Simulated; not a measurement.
Two structures of C$_{6}$H$_{15}$BO, singlet, reached by relaxing down either side of one saddle point (PBE0-D4/def2-TZVP). Energies are electronic, without zero-point energy. Program: an electronic-structure code. Basis: def2-TZVPP and def2-QZVPP. Cores are frozen in the correlated methods. Extrapolation: Hartree–Fock as exp(−7.88 √X), correlation as X^−2.97. First:

| atom | x (Å) | y (Å) | z (Å) |
| --- | --- | --- | --- |
| B1 | -1.4730 | -0.8620 | 0.3281 |
| C2 | -0.2884 | -1.7674 | -0.1684 |
| C3 | -2.5575 | -0.3864 | -0.6971 |
| C4 | -1.5585 | -0.4260 | 1.8318 |
| O5 | 0.1693 | 1.7268 | -0.3313 |
| C6 | 1.3048 | 1.3200 | -0.3846 |
| C7 | 1.9729 | 1.0069 | -1.6948 |
| C8 | 2.1252 | 1.0979 | 0.8567 |
| H9 | -0.6239 | -2.8060 | -0.0258 |
| H10 | 0.6290 | -1.6700 | 0.4188 |
| H11 | -0.0605 | -1.6668 | -1.2329 |
| H12 | -2.1476 | 0.5298 | -1.1472 |
| H13 | -2.7173 | -1.0844 | -1.5239 |
| H14 | -3.5207 | -0.1182 | -0.2574 |
| H15 | -2.5767 | -0.4494 | 2.2303 |
| H16 | -0.8945 | -0.9698 | 2.5084 |
| H17 | -1.2549 | 0.6304 | 1.8546 |
| H18 | 2.9623 | 1.4684 | -1.7489 |
| H19 | 1.3532 | 1.3431 | -2.5239 |
| H20 | 2.1223 | -0.0747 | -1.7691 |
| H21 | 2.9076 | 1.8617 | 0.9097 |
| H22 | 1.4971 | 1.1668 | 1.7428 |
| H23 | 2.6297 | 0.1291 | 0.8240 |

Second:

B1  (-1.451, 0.158, 0.105)
C2  (1.216, -1.518, -0.194)
C3  (-2.798, 0.557, -0.607)
C4  (-1.498, -0.302, 1.616)
O5  (-0.342, 0.270, -0.670)
C6  (1.030, -0.019, -0.378)
C7  (1.790, 0.445, -1.611)
C8  (1.504, 0.764, 0.838)
H9  (0.682, -1.888, 0.681)
H10  (2.275, -1.754, -0.069)
H11  (0.848, -2.050, -1.074)
H12  (-2.644, 1.069, -1.558)
H13  (-3.384, -0.350, -0.805)
H14  (-3.429, 1.179, 0.036)
H15  (-2.441, -0.814, 1.827)
H16  (-0.682, -0.933, 1.966)
H17  (-1.501, 0.597, 2.245)
H18  (1.640, 1.515, -1.767)
H19  (1.429, -0.083, -2.496)
H20  (2.860, 0.254, -1.502)
H21  (1.302, 1.829, 0.699)
H22  (1.014, 0.436, 1.754)
H23  (2.581, 0.637, 0.966)
(Å)

Task: Which bonds change from the first to the second?

Result: C₃H₉B ([CH3][B]([CH3])[CH3]) + C₃H₆O (CC(C)=O) → C₆H₁₅BO ([CH3][B]([CH3])[O][C]([CH3])([CH3])[CH3]); bonds formed: B1–O5, C2–C6; bonds broken: B1–C2.

Task: Give the saddle point's structure and its height above each. (Judge from chemistry; the value comes from the calculation.)

Result: The calculation gives: 21.73 kcal/mol above the first and 58.58 kcal/mol above the second (CCSD(T) at an estimated basis limit (MP2 extrapolated from triple and quadruple zeta, plus CCSD(T) − MP2 in triple zeta)).
```
23
angstrom
B -0.9386 0.0186 0.2190
C 0.1632 -1.3330 -0.1728
C -2.0574 -0.0463 -0.9198
C -1.3869 -0.1721 1.7409
O -0.1862 1.3818 0.0831
C 0.8807 0.6913 -0.1705
C 1.3879 0.7013 -1.5796
C 1.9109 0.6083 0.9152
H -0.6119 -2.0243 0.1705
H 1.0562 -1.6039 0.3890
H 0.3170 -1.5265 -1.2324
H -1.6611 0.0599 -1.9349
H -2.6133 -0.9891 -0.8852
H -2.7752 0.7673 -0.7715
H -1.9958 -1.0749 1.8618
H -0.5584 -0.2508 2.4525
H -1.9966 0.6808 2.0557
H 1.8669 1.6773 -1.7213
H 0.5648 0.6261 -2.2878
H 2.1292 -0.0756 -1.7648
H 2.3530 1.6086 0.9877
H 1.4479 0.3807 1.8732
H 2.7036 -0.1056 0.6915
```

The T1 diagnostic stays at or below 0.013.

Labels in which every atom is bracketed show which atoms are joined, not bond orders.

For scale, one of the runs: CCSD(T)/def2-TZVPP, 458 basis functions, launched by `dft run in.yaml --threads 4 --pin off --events-out ev --progress --plain --max-ram 66560MiB --backend cuda --devices 0, --max-vram 37GiB`. The run took 71 s on 4 CPU threads of an AMD EPYC 7R13 and a share of one NVIDIA H100 (shared host), with 0.94 GiB of host memory at its peak.
